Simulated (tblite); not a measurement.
Species: C8H18P (charge -1).
Bonds: C1–C2, C2–C3, C3–C4, C4–P5, P5–C6, C6–C7, C6–C8, C6–C9. Hydrogens: H10, H11, H12 on C1; H13, H14 on C2; H15, H16 on C3; H17, H18 on C4; H19, H20, H21 on C7; H22, H23, H24 on C8; H25, H26, H27 on C9.

The geometry is computed with GFN2-xTB (gas phase).

Problem. What internal coordinates does the optimisation give?

Solution. 
```json
{"bond": "C1–C2", "length (Å)": "1.525", "order": "single"}
{"bond": "C2–C3", "length (Å)": "1.527", "order": "single"}
{"bond": "C3–C4", "length (Å)": "1.520", "order": "single"}
{"bond": "C4–P5", "length (Å)": "1.885", "order": "single"}
{"bond": "P5–C6", "length (Å)": "1.909", "order": "single"}
{"bond": "C6–C7, C6–C8, C6–C9", "length (Å)": "1.529", "order": "single"}
{"bond": "C1–H10, C1–H11, C1–H12", "length (Å)": "1.089", "order": "single"}
{"bond": "C2–H13, C2–H14", "length (Å)": "1.094", "order": "single"}
{"bond": "C3–H15, C3–H16", "length (Å)": "1.093", "order": "single"}
{"bond": "C4–H17, C4–H18", "length (Å)": "1.097", "order": "single"}
{"bond": "C7–H19 and 8 like bonds", "length (Å)": "1.090", "order": "single"}
```

Bonds in one row agree within 0.01 Å and their mean is given. Orders are formal, as drawn. A selection of angles:
```json
{"angle": "C2–C1–H10", "degrees": "110.2"}
{"angle": "C2–C1–H12", "degrees": "111.2"}
{"angle": "H10–C1–H11", "degrees": "108.1"}
{"angle": "C1–C2–C3", "degrees": "112.2"}
{"angle": "C1–C2–H13", "degrees": "109.4"}
{"angle": "C3–C2–H13", "degrees": "109.1"}
{"angle": "H13–C2–H14", "degrees": "107.5"}
{"angle": "C2–C3–C4", "degrees": "112.6"}
{"angle": "C2–C3–H15", "degrees": "109.8"}
{"angle": "C4–C3–H15", "degrees": "108.7"}
{"angle": "H15–C3–H16", "degrees": "107.2"}
{"angle": "C3–C4–P5", "degrees": "109.6"}
{"angle": "C3–C4–H17", "degrees": "109.3"}
{"angle": "P5–C4–H17", "degrees": "110.2"}
{"angle": "H17–C4–H18", "degrees": "108.0"}
{"angle": "C4–P5–C6", "degrees": "98.8"}
{"angle": "P5–C6–C7", "degrees": "112.8"}
{"angle": "P5–C6–C8", "degrees": "105.7"}
{"angle": "P5–C6–C9", "degrees": "111.9"}
{"angle": "C7–C6–C8", "degrees": "108.5"}
{"angle": "C7–C6–C9", "degrees": "109.3"}
{"angle": "C6–C7–H19", "degrees": "110.5"}
{"angle": "C6–C7–H21", "degrees": "110.8"}
{"angle": "H19–C7–H20", "degrees": "108.9"}
{"angle": "H19–C7–H21", "degrees": "108.5"}
```

Dihedral angles: C1–C2–C3–C4 179° (antiperiplanar); C2–C3–C4–P5 178° (antiperiplanar); C3–C4–P5–C6 165° (antiperiplanar); C4–P5–C6–C7 52° (synclinal). The mirror-image conformer, all signs reversed, is as good.

The C–P distances run from 1.885 Å (C4–P5, drawn single) to 1.909 Å (P5–C6, drawn single), a spread of 0.024 Å. Of the pairs four or more bonds apart, H18···H26 is among the closest relative to their van der Waals radii: 2.20 Å, 91 % of the sum of Bondi's values.

Point group: C1 (no symmetry element, even within 0.4 Å). Its GFN2-xTB frequencies are all real (lowest 34 cm⁻¹).

Wall-clock times with 27 atoms in the input: GFN2-xTB geometry optimisation, 0.89 s; GFN2-xTB harmonic vibrations run, 2.4 s. They ran on one thread of AMD EPYC 7R43. This isn't a like-for-like benchmark. The hosts were shared with other jobs.
